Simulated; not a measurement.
Ideal-gas functions of C₃HF₅, SMILES `FC(F)=C(F)C(F)F` at 500 K and 1 bar, from a frequency run at PBE0-D4/def2-TZVP.

Molar mass 132.03 g/mol, point group Cs (symmetry number 1), electronic degeneracy 1, moments of inertia 151.316, 376.283, 437.537 u Å². Harmonic wavenumbers (cm⁻¹, unscaled): 59, 127, 173, 255, 260, 365, 511, 534, 576, 670, 675, 866, 1092, 1107, 1172, 1333, 1359, 1376, 1445, 1863, 3112.

Use S(trans) = R[1.5 ln M + 2.5 ln T − 1.1517]; rotational temperatures θ = 24.2544 K / I; S(rot) = R[ln(√π/σ · √(T³/θAθBθC)) + 1.5]; for each mode x = 1.438777 ν̃/T, S = R[x/(eˣ − 1) − ln(1 − e⁻ˣ)] and H = RT x/(eˣ − 1); 1 cm⁻¹ = 0.0119627 kJ/mol; R = 8.31446 J/(mol·K).

Q: By hand: the entropy, in J/(mol·K).

A: Translation 180.5. Rotation: θ = 0.1603, 0.0645, 0.0554 K, giving 125.8. Vibration, mode by mode: 23.07, 16.73, 14.20, 11.07, 10.92, 8.28, 5.82, 5.52, 5.00, 4.04, 3.99, 2.59, 1.55, 1.49, 1.29, 0.88, 0.83, 0.80, 0.68, 0.25, 0.01, in all 119.0. Electronic 0.0. Sum 425.3 J/(mol·K).

Q: By hand: H − E and G − E in kJ/mol, counted from the electronic energy.

A: Zero-point energy ½ × 18930 × 0.0119627 = 113.2; thermal vibration 30.3; translation, rotation and pV give 4 RT = 16.6. H − E = 160.1 kJ/mol, and G − E = 160.1 − 500 × 425.3/1000 = -52.6 kJ/mol.

Vibration gives 28 % of the entropy, 39.8 J/(mol·K) of it from the modes under 150 cm⁻¹: soft modes count most, and the harmonic formula is weakest for them. The sum counts one conformer and one mirror image; others add a mixing term.

Wall times of runs on this molecule (9 atoms): PBE0-D4/def2-TZVP relaxation, 12 s; PBE0-D4/def2-TZVP vibrational analysis, 65 s. They ran on 4 threads of AMD EPYC 9R45. The hosts were shared, so the times are rough. The program was a development build.
